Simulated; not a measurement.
Coupled-cluster diagnostics for InH2(NCS) (CH2InNS).

Geometry of the singlet (r2SCAN-D4/def2-SVP):

```xyz
6

In    1.1985    0.7424    0.5084
H     1.9617    1.5686   -0.7716
H     1.4021    0.5099    2.1838
N    -0.4702   -0.2753   -0.1707
C    -1.4177   -0.8757   -0.5962
S    -2.6744   -1.6699   -1.1537
```

In the def2 sets In takes a core potential; there is no spin–orbit coupling. Correlated methods freeze 11 core orbitals; core or outer-core shells of In are correlated, in sets that lack core-valence functions.

Task: Estimate the CCSD(T) correlation energy, the shares of MP2 and (T), T1 and the reference's ⟨S²⟩ for: charge 0, singlet, own geometry in def2-TZVPP; and the rough time on 4 threads of Arm Neoverse V2 on a shared host.

Result: 
```
                          state       basis  correlation (eV)  MP2 share (%)  (T) share (%)     T1  ⟨S²⟩ (pure)  wall time
charge 0, singlet, own geometry  def2-TZVPP           -23.119           94.2            4.7  0.017  0.00 (0.00)       41 s
```
Customary marks for T1 are 0.02 (closed shells), 0.045 (open shells) and about 0.05 (3d metals). T1 stays under 0.02 throughout.
